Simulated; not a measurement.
Species: AlSi34H36 nanodot (central Si replaced) (charge 0, multiplicity 2).

These are PBE-D3(BJ)/def2-SVP in values and carry that method's errors. No frequencies were computed at this level.

Input:
```yaml
crystal:
  periodic: [false, false, false]
  atoms:
    - { symbol: Al, position_ang: [0.000011, 0.000014, -0.000058] }
    - { symbol: Si, position_ang: [-1.424866, -1.424847, 1.425289] }
    - { symbol: Si, position_ang: [-1.424918, 1.424935, -1.425384] }
    - { symbol: Si, position_ang: [1.424907, -1.424921, -1.425387] }
    - { symbol: Si, position_ang: [1.424898, 1.424889, 1.425294] }
    - { symbol: Si, position_ang: [-2.737483, -2.737457, -0.072289] }
    - { symbol: Si, position_ang: [-2.737714, -0.072605, -2.737911] }
    - { symbol: Si, position_ang: [-2.737694, 0.072561, 2.737947] }
    - { symbol: Si, position_ang: [-2.737428, 2.737454, 0.072383] }
    - { symbol: Si, position_ang: [-0.072627, -2.737717, -2.737921] }
    - { symbol: Si, position_ang: [0.072538, -2.737694, 2.737934] }
    - { symbol: Si, position_ang: [0.072621, 2.737704, -2.737935] }
    - { symbol: Si, position_ang: [-0.072543, 2.737703, 2.737931] }
    - { symbol: Si, position_ang: [2.737425, -2.737455, 0.072358] }
    - { symbol: Si, position_ang: [2.737707, 0.072581, -2.737942] }
    - { symbol: Si, position_ang: [2.737701, -0.072572, 2.737916] }
    - { symbol: Si, position_ang: [2.737488, 2.737455, -0.072339] }
    - { symbol: Si, position_ang: [-4.135632, -1.332484, -1.33247] }
    - { symbol: Si, position_ang: [-4.135604, 1.332488, 1.332534] }
    - { symbol: Si, position_ang: [-1.332526, -4.135616, -1.332478] }
    - { symbol: Si, position_ang: [-1.332581, -1.332567, -4.136041] }
    - { symbol: Si, position_ang: [-1.332543, 1.332567, 4.136036] }
    - { symbol: Si, position_ang: [-1.332445, 4.135628, 1.332514] }
    - { symbol: Si, position_ang: [1.332449, -4.135614, 1.332517] }
    - { symbol: Si, position_ang: [1.332559, -1.33256, 4.136024] }
    - { symbol: Si, position_ang: [1.332561, 1.332545, -4.136058] }
    - { symbol: Si, position_ang: [1.332518, 4.135616, -1.332505] }
    - { symbol: Si, position_ang: [4.13561, -1.33249, 1.332498] }
    - { symbol: Si, position_ang: [4.135628, 1.332471, -1.332514] }
    - { symbol: Si, position_ang: [-5.511092, 0.000029, 0.000019] }
    - { symbol: Si, position_ang: [-0.000028, -5.511093, 0.00001] }
    - { symbol: Si, position_ang: [-0.000019, -0.00001, -5.511431] }
    - { symbol: Si, position_ang: [0.00002, 0.000009, 5.511422] }
    - { symbol: Si, position_ang: [0.000028, 5.511095, -0.000009] }
    - { symbol: Si, position_ang: [5.511093, -0.00003, -0.000019] }
    - { symbol: H, position_ang: [-3.608053, -3.60802, 0.749811] }
    - { symbol: H, position_ang: [-3.608334, 0.749558, -3.608357] }
    - { symbol: H, position_ang: [-3.608351, -0.749523, 3.608432] }
    - { symbol: H, position_ang: [-3.607962, 3.607994, -0.749778] }
    - { symbol: H, position_ang: [0.749513, -3.60835, -3.608375] }
    - { symbol: H, position_ang: [-0.749559, -3.608343, 3.608416] }
    - { symbol: H, position_ang: [-0.749541, 3.608326, -3.608378] }
    - { symbol: H, position_ang: [0.749579, 3.608345, 3.608394] }
    - { symbol: H, position_ang: [3.60796, -3.608004, -0.749792] }
    - { symbol: H, position_ang: [3.608328, -0.74957, -3.608398] }
    - { symbol: H, position_ang: [3.608354, 0.749537, 3.60838] }
    - { symbol: H, position_ang: [3.608052, 3.60801, 0.749774] }
    - { symbol: H, position_ang: [-4.978, -2.193051, -2.192733] }
    - { symbol: H, position_ang: [-4.977959, 2.193094, 2.192772] }
    - { symbol: H, position_ang: [-2.193107, -4.977971, -2.192739] }
    - { symbol: H, position_ang: [-2.192964, -2.192934, -4.978494] }
    - { symbol: H, position_ang: [-2.192904, 2.192952, 4.978492] }
    - { symbol: H, position_ang: [-2.193032, 4.977995, 2.192758] }
    - { symbol: H, position_ang: [2.193045, -4.977974, 2.19276] }
    - { symbol: H, position_ang: [2.192936, -2.192936, 4.978474] }
    - { symbol: H, position_ang: [2.192931, 2.192917, -4.978519] }
    - { symbol: H, position_ang: [2.193092, 4.97797, -2.192774] }
    - { symbol: H, position_ang: [4.977966, -2.193087, 2.192743] }
    - { symbol: H, position_ang: [4.977989, 2.193044, -2.192778] }
    - { symbol: H, position_ang: [-6.426489, 0.81536, -0.815314] }
    - { symbol: H, position_ang: [-6.426495, -0.815293, 0.815354] }
    - { symbol: H, position_ang: [0.815292, -6.426498, -0.815325] }
    - { symbol: H, position_ang: [-0.81536, -6.426486, 0.815348] }
    - { symbol: H, position_ang: [0.815296, -0.815337, -6.426855] }
    - { symbol: H, position_ang: [-0.815342, 0.815318, -6.426847] }
    - { symbol: H, position_ang: [0.81535, 0.815328, 6.42684] }
    - { symbol: H, position_ang: [-0.815303, -0.815308, 6.426849] }
    - { symbol: H, position_ang: [0.815366, 6.426493, 0.815317] }
    - { symbol: H, position_ang: [-0.815298, 6.426495, -0.815344] }
    - { symbol: H, position_ang: [6.426499, 0.815297, 0.815309] }
    - { symbol: H, position_ang: [6.426486, -0.815363, -0.815354] }
basis:
  gaussian: { orbitals: def2-svp }
hamiltonian:
  xc: pbe
  dispersion: d3bj
relax:
  max_steps: 150
  f_tol: 0.02
scf:
  lower_state_search: light
magnetization:
  spin_polarized: true
  initial_magnetization: 1
```

Output:

```
[...]
these checks for a lower state are left out or cut short: starts, cluster_reference, orbital_swaps, neighbouring_geometries, increment
8945 factors; their error is unknown
mean field -274808.89874094 eV, -10099.0407565679 hartree, gradient 2.4e-5 eV, S^2 0.752299; 0 other end points of the search recorded, 0 dependent functions left out
reference -274808.89884866 eV, -10099.0407605264 hartree; 263, 262 occupied and 547, 548 virtual orbitals, 8945 factors
relax step  13: F+E_penalty+E_count = -274815.12790244 eV  Δ(F+E_penalty+E_count) = -4.505e-3 eV  max|allowed force component| = 1.424e-1 eV/Å  Δτ_max = 0.0411 Å  (51 SCF iters, accepted)
these checks for a lower state are left out or cut short: starts, cluster_reference, orbital_swaps, neighbouring_geometries, increment
8945 factors; their error is unknown
mean field -274808.91010790 eV, -10099.0411742959 hartree, gradient 2.4e-5 eV, S^2 0.752451; 0 other end points of the search recorded, 0 dependent functions left out
reference -274808.91021566 eV, -10099.0411782561 hartree; 263, 262 occupied and 547, 548 virtual orbitals, 8945 factors
relax step  14: F+E_penalty+E_count = -274815.13903619 eV  Δ(F+E_penalty+E_count) = -1.113e-2 eV  max|allowed force component| = 1.388e-1 eV/Å  Δτ_max = 0.0499 Å  (51 SCF iters, accepted)
these checks for a lower state are left out or cut short: starts, cluster_reference, orbital_swaps, neighbouring_geometries, increment
8945 factors; their error is unknown
mean field evaluation 192: about -274808.9230 eV, gradient 9.0e-3 eV
mean field -274808.92298238 eV, -10099.0416474244 hartree, gradient 2.0e-5 eV, S^2 0.752453; 0 other end points of the search recorded, 0 dependent functions left out
reference -274808.92309014 eV, -10099.0416513843 hartree; 263, 262 occupied and 547, 548 virtual orbitals, 8945 factors
relax step  15: F+E_penalty+E_count = -274815.15259128 eV  Δ(F+E_penalty+E_count) = -1.356e-2 eV  max|allowed force component| = 2.408e-1 eV/Å  Δτ_max = 0.0346 Å  (53 SCF iters, accepted)
these checks for a lower state are left out or cut short: starts, cluster_reference, orbital_swaps, neighbouring_geometries, increment
8945 factors; their error is unknown
mean field -274808.88781339 eV, -10099.0403549877 hartree, gradient 1.5e-5 eV, S^2 0.752555; 0 other end points of the search recorded, 0 dependent functions left out
reference -274808.88792107 eV, -10099.0403589450 hartree; 263, 262 occupied and 547, 548 virtual orbitals, 8945 factors
relax step  16: F+E_penalty+E_count = -274815.12166666 eV  Δ(F+E_penalty+E_count) = +3.092e-2 eV  max|allowed force component| = 7.450e-1 eV/Å  Δτ_max = 0.1959 Å  (48 SCF iters, rejected (line search))
these checks for a lower state are left out or cut short: starts, cluster_reference, orbital_swaps, neighbouring_geometries, increment
8945 factors; their error is unknown
mean field -274808.95248995 eV, -10099.0427318076 hartree, gradient 2.5e-5 eV, S^2 0.752508; 0 other end points of the search recorded, 0 dependent functions left out
reference -274808.95259767 eV, -10099.0427357662 hartree; 263, 262 occupied and 547, 548 virtual orbitals, 8945 factors
relax step  17: F+E_penalty+E_count = -274815.18576931 eV  Δ(F+E_penalty+E_count) = -3.318e-2 eV  max|allowed force component| = 7.543e-2 eV/Å  Δτ_max = 0.0634 Å  (51 SCF iters, accepted)
these checks for a lower state are left out or cut short: starts, cluster_reference, orbital_swaps, neighbouring_geometries, increment
8945 factors; their error is unknown
mean field evaluation 224: about -274808.9413 eV, gradient 2.3e-5 eV
mean field -274808.94128187 eV, -10099.0423199181 hartree, gradient 2.3e-5 eV, S^2 0.752538; 0 other end points of the search recorded, 0 dependent functions left out
reference -274808.94138950 eV, -10099.0423238735 hartree; 263, 262 occupied and 547, 548 virtual orbitals, 8945 factors
relax step  18: F+E_penalty+E_count = -274815.18073464 eV  Δ(F+E_penalty+E_count) = +5.035e-3 eV  max|allowed force component| = 3.005e-1 eV/Å  Δτ_max = 0.0973 Å  (46 SCF iters, rejected (line search))
these checks for a lower state are left out or cut short: starts, cluster_reference, orbital_swaps, neighbouring_geometries, increment
8945 factors; their error is unknown
mean field -274808.95638078 eV, -10099.0428747928 hartree, gradient 1.6e-5 eV, S^2 0.752520; 0 other end points of the search recorded, 0 dependent functions left out
reference -274808.95648844 eV, -10099.0428787494 hartree; 263, 262 occupied and 547, 548 virtual orbitals, 8945 factors
relax step  19: F+E_penalty+E_count = -274815.19404749 eV  Δ(F+E_penalty+E_count) = -8.278e-3 eV  max|allowed force component| = 5.057e-2 eV/Å  Δτ_max = 0.0486 Å  (48 SCF iters, accepted)
these checks for a lower state are left out or cut short: starts, cluster_reference, orbital_swaps, neighbouring_geometries, increment
8945 factors; their error is unknown
mean field -274808.95505235 eV, -10099.0428259739 hartree, gradient 2.1e-5 eV, S^2 0.752531; 0 other end points of the search recorded, 0 dependent functions left out
reference -274808.95515996 eV, -10099.0428299286 hartree; 263, 262 occupied and 547, 548 virtual orbitals, 8945 factors
relax step  20: F+E_penalty+E_count = -274815.19534926 eV  Δ(F+E_penalty+E_count) = -1.302e-3 eV  max|allowed force component| = 2.418e-2 eV/Å  Δτ_max = 0.0345 Å  (43 SCF iters, accepted)
these checks for a lower state are left out or cut short: starts, cluster_reference, orbital_swaps, neighbouring_geometries, increment
8945 factors; their error is unknown
mean field -274808.95614123 eV, -10099.0428659894 hartree, gradient 1.2e-5 eV, S^2 0.752526; 0 other end points of the search recorded, 0 dependent functions left out
reference -274808.95624884 eV, -10099.0428699443 hartree; 263, 262 occupied and 547, 548 virtual orbitals, 8945 factors
relax step  21: F+E_penalty+E_count = -274815.19631270 eV  Δ(F+E_penalty+E_count) = -9.634e-4 eV  max|allowed force component| = 8.753e-3 eV/Å  Δτ_max = 0.0103 Å  (45 SCF iters, accepted)
8945 factors; their error is unknown
mean field evaluation 256: about -274803.2109 eV, gradient 2.7e1 eV
mean field evaluation 288: about -274808.2756 eV, gradient 5.4e0 eV
mean field -274808.95614123 eV, -10099.0428659894 hartree, gradient 1.2e-5 eV, S^2 0.752526; 7 other end points of the search recorded, 0 dependent functions left out
reference -274808.95624884 eV, -10099.0428699443 hartree; 263, 262 occupied and 547, 548 virtual orbitals, 8945 factors
Total energy: -274815.19642032 eV, -10099.2721920161 hartree
Atom 0 at    -0.000467     0.000429     0.226209 Å, force    -0.000006    -0.006042     0.003082 eV/Å
Atom 1 at    -1.460848    -1.460812     1.490357 Å, force     0.004924     0.008753    -0.005917 eV/Å
Atom 2 at    -1.288716     1.289952    -1.483757 Å, force    -0.002785     0.001631     0.005315 eV/Å
Atom 3 at     1.289382    -1.290933    -1.483915 Å, force     0.000232     0.003990     0.008177 eV/Å
Atom 4 at     1.460765     1.460046     1.489981 Å, force    -0.002645    -0.003744    -0.004101 eV/Å
Atom 5 at    -2.760325    -2.759277     0.023869 Å, force     0.000517     0.003659     0.002397 eV/Å
Atom 6 at    -2.722749    -0.050051    -2.768346 Å, force    -0.001138     0.000523    -0.001397 eV/Å
Atom 7 at    -2.763316    -0.025830     2.820464 Å, force    -0.003767    -0.000817     0.004355 eV/Å
Atom 8 at    -2.596725     2.597552     0.014082 Å, force    -0.000991    -0.002323    -0.005168 eV/Å
Atom 9 at    -0.052446    -2.722531    -2.769214 Å, force    -0.000125     0.001835     0.000199 eV/Å
Atom 10 at    -0.027027    -2.763172     2.821266 Å, force     0.001126    -0.001869     0.006307 eV/Å
Atom 11 at     0.051935     2.722755    -2.769132 Å, force    -0.000288    -0.002302     0.000039 eV/Å
Atom 12 at     0.027034     2.762943     2.820824 Å, force    -0.000525     0.001410     0.006256 eV/Å
Atom 13 at     2.596973    -2.597619     0.014512 Å, force     0.000486     0.001414    -0.004417 eV/Å
Atom 14 at     2.722407     0.050496    -2.768218 Å, force     0.001088    -0.000613    -0.001585 eV/Å
Atom 15 at     2.763398     0.025913     2.820714 Å, force     0.002887     0.000661     0.003655 eV/Å
Atom 16 at     2.759952     2.759342     0.023734 Å, force    -0.000638    -0.004241     0.003013 eV/Å
Atom 17 at    -4.076627    -1.373323    -1.359256 Å, force    -0.000460    -0.001506    -0.000991 eV/Å
Atom 18 at    -4.040363     1.312048     1.360868 Å, force     0.000197     0.003290    -0.001687 eV/Å
Atom 19 at    -1.374613    -4.075924    -1.358706 Å, force    -0.002198    -0.004043    -0.002852 eV/Å
Atom 20 at    -1.379119    -1.377251    -4.174827 Å, force    -0.000051    -0.000865    -0.001886 eV/Å
Atom 21 at    -1.353447     1.353491     4.122819 Å, force    -0.002934     0.005373     0.000789 eV/Å
Atom 22 at    -1.311047     4.040151     1.361613 Å, force    -0.004999     0.004118     0.001274 eV/Å
Atom 23 at     1.310902    -4.040053     1.361714 Å, force     0.005999    -0.005666     0.001882 eV/Å
Atom 24 at     1.353559    -1.353522     4.122958 Å, force     0.003012    -0.004548     0.001009 eV/Å
Atom 25 at     1.378655     1.377521    -4.174754 Å, force     0.000524     0.001191    -0.001778 eV/Å
Atom 26 at     1.374592     4.076255    -1.359058 Å, force     0.001252     0.002031    -0.001467 eV/Å
Atom 27 at     4.040505    -1.312022     1.361272 Å, force     0.000307    -0.002652    -0.002029 eV/Å
Atom 28 at     4.076567     1.373583    -1.359239 Å, force    -0.000169     0.001598    -0.000744 eV/Å
Atom 29 at    -5.434612     0.005625    -0.016693 Å, force     0.000532    -0.002713     0.005808 eV/Å
Atom 30 at     0.005747    -5.433830    -0.017370 Å, force    -0.003620     0.000745     0.004869 eV/Å
Atom 31 at     0.000143    -0.000194    -5.507474 Å, force    -0.000346     0.000005    -0.001603 eV/Å
Atom 32 at     0.000143     0.000146     5.498722 Å, force    -0.000277    -0.000442    -0.007065 eV/Å
Atom 33 at    -0.005327     5.433894    -0.016994 Å, force     0.003041    -0.000062     0.004399 eV/Å
Atom 34 at     5.434344    -0.005685    -0.016809 Å, force     0.000294     0.002467     0.006025 eV/Å
Atom 35 at    -3.690358    -3.687755     0.772845 Å, force     0.000265    -0.001484    -0.000379 eV/Å
Atom 36 at    -3.596738     0.859095    -3.605069 Å, force     0.003072    -0.004920     0.001595 eV/Å
Atom 37 at    -3.689428    -0.774778     3.752463 Å, force     0.001125    -0.002108    -0.002307 eV/Å
Atom 38 at    -3.441530     3.441708    -0.922567 Å, force     0.002208    -0.000137     0.003198 eV/Å
Atom 39 at     0.856118    -3.595751    -3.607195 Å, force    -0.004205     0.000868     0.001824 eV/Å
Atom 40 at    -0.775274    -3.688653     3.754638 Å, force    -0.001738     0.001636    -0.005133 eV/Å
Atom 41 at    -0.856907     3.595854    -3.606931 Å, force     0.004385    -0.001009     0.001827 eV/Å
Atom 42 at     0.776017     3.688160     3.753902 Å, force     0.001326    -0.001666    -0.005164 eV/Å
Atom 43 at     3.441716    -3.442118    -0.921914 Å, force    -0.001911     0.000412     0.003299 eV/Å
Atom 44 at     3.596393    -0.858381    -3.605256 Å, force    -0.002922     0.004638     0.001640 eV/Å
Atom 45 at     3.688996     0.775584     3.752616 Å, force    -0.000712     0.001622    -0.002328 eV/Å
Atom 46 at     3.689536     3.687723     0.773396 Å, force    -0.000016     0.001441    -0.000705 eV/Å
Atom 47 at    -4.939449    -2.252226    -2.237665 Å, force     0.001351     0.000382     0.000265 eV/Å
Atom 48 at    -4.868333     2.291617     2.163339 Å, force     0.000638    -0.000177     0.000451 eV/Å
Atom 49 at    -2.253841    -4.939121    -2.236378 Å, force     0.000326     0.000604    -0.000142 eV/Å
Atom 50 at    -2.247237    -2.245665    -5.056690 Å, force     0.001249     0.002062     0.000667 eV/Å
Atom 51 at    -2.232319     2.233755     4.984602 Å, force    -0.000300    -0.000754    -0.001661 eV/Å
Atom 52 at    -2.289810     4.868197     2.165440 Å, force     0.002018    -0.002218    -0.002999 eV/Å
Atom 53 at     2.289640    -4.868297     2.165333 Å, force    -0.001666     0.002077    -0.002608 eV/Å
Atom 54 at     2.232505    -2.233590     4.984848 Å, force     0.000263     0.000485    -0.001633 eV/Å
Atom 55 at     2.247232     2.245583    -5.056512 Å, force    -0.001406    -0.002003     0.000470 eV/Å
Atom 56 at     2.254004     4.939330    -2.236645 Å, force    -0.000470    -0.000522    -0.000105 eV/Å
Atom 57 at     4.868588    -2.291576     2.163655 Å, force    -0.000562     0.000326     0.000137 eV/Å
Atom 58 at     4.939298     2.252399    -2.237828 Å, force    -0.001124    -0.000674     0.000411 eV/Å
Atom 59 at    -6.292654     0.902932    -0.874976 Å, force     0.003460     0.000039    -0.001426 eV/Å
Atom 60 at    -6.341587    -0.853128     0.830978 Å, force    -0.001443     0.002781    -0.002289 eV/Å
Atom 61 at     0.903847    -6.289170    -0.877404 Å, force     0.001228     0.002617    -0.001658 eV/Å
Atom 62 at    -0.851689    -6.343534     0.828590 Å, force     0.001804    -0.001414    -0.001580 eV/Å
Atom 63 at     0.863506    -0.865405    -6.393405 Å, force     0.001449    -0.000312    -0.000854 eV/Å
Atom 64 at    -0.862783     0.864392    -6.394439 Å, force    -0.001295     0.000456    -0.000848 eV/Å
Atom 65 at     0.865223     0.866304     6.381904 Å, force     0.001039     0.000039     0.000394 eV/Å
Atom 66 at    -0.864866    -0.865970     6.382014 Å, force    -0.001088     0.000082     0.000582 eV/Å
Atom 67 at     0.852426     6.342916     0.829373 Å, force    -0.001791     0.001546    -0.001611 eV/Å
Atom 68 at    -0.903159     6.289891    -0.876646 Å, force    -0.001235    -0.002312    -0.001624 eV/Å
Atom 69 at     6.341757     0.852831     0.830637 Å, force     0.001509    -0.002718    -0.002404 eV/Å
Atom 70 at     6.291931    -0.903266    -0.875264 Å, force    -0.003288     0.000073    -0.001465 eV/Å
Dipole moment:     0.000464    -0.000220    -0.182591 e Å
```

Cost: about 8 core-hours (a rough figure).
